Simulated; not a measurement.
One start relaxed at several levels (unnamed code in def2-TZVP; PBE unrestricted, r2SCAN unrestricted, B3LYP (VWN5) unrestricted, PBE0 unrestricted): [TiCl3]+, multiplicity 1.

```xyz
4

Ti     0.1399     0.6038     0.4111
Cl     1.8111    -0.3293    -0.4726
Cl    -0.8297    -1.0442     1.3754
Cl    -1.1214     0.7696    -1.3139
```
Charge +1, spin multiplicity 1.

Bonds are judged by distance (1.2 times the sum of covalent radii, 1.32 for bridging hydrogen, 1.5 where pieces are held stiffly; atoms across a flat four-ring of two O, N, S or halogen bridges, and doubly bridged s-block atoms, are not joined).

```tsv
level	first stationary point	lowering from it (kcal/mol)	final structure	point group	Cl–Ti bonds (Å)	lowest mode (cm⁻¹)	rough cost (core-s, shared machine)
PBE	minimum	0.0	same bonds, pyramidal, angles summing to 332°	C3v	2.125	112	100
r2SCAN	minimum	0.0	same bonds, pyramidal, angles summing to 332°	C3v	2.115	115	200
B3LYP (VWN5)	minimum	0.0	same bonds, pyramidal, angles summing to 338°	C3v	2.121	103	300
PBE0	minimum	0.0	[?]	C3v	[?]	[?]	200
```

Question: Estimate the withheld PBE0 entries.

Answer: 
- PBE0, final structure: same bonds, pyramidal, angles summing to 335°
- PBE0, Cl–Ti bonds (Å): 2.103
- PBE0, lowest mode (cm⁻¹): 106

No other multiplicity that converged ends lower. At the end point <S²> = 0.00.
